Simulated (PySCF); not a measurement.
Al2Br2H4, neutral, multiplicity 1. Atoms are numbered in the order given.

```xyz
8

Al     1.7087     0.0000    -0.0048
Al    -1.7087     0.0000    -0.0048
Br     0.0000     1.7878     0.0022
H      2.4077     0.0000     1.4091
H      2.3956     0.0000    -1.4246
Br     0.0000    -1.7878     0.0022
H     -2.4077     0.0000     1.4091
H     -2.3956     0.0000    -1.4246
```

Coordinates come from a PBE0-D3(BJ)/def2-SVP optimisation. The isomer is the one that the SMILES or the coordinates give; other isomers of the formula were not compared.

Calculation: HF/def2-TZVP in PySCF.

Symmetry labels are those of the subgroup C2v that the program uses (full group C2v).

Question: List the valence orbital energies around the gap with their symmetry. (An estimate is asked for; the answer gives what the named calculation found.)

Answer: 
```csv
orbital,symmetry,energy (eV)
HOMO−7,A2,-13.75
HOMO−6,A1,-13.60
HOMO−5,A1,-13.39
HOMO−4,B2,-12.58
HOMO−3,B2,-12.39
HOMO−2,B1,-12.18
HOMO−1,B1,-12.15
HOMO,A1,-11.26
LUMO,B2,1.87
LUMO+1,B1,2.48
LUMO+2,A1,2.86
LUMO+3,A2,3.16
```
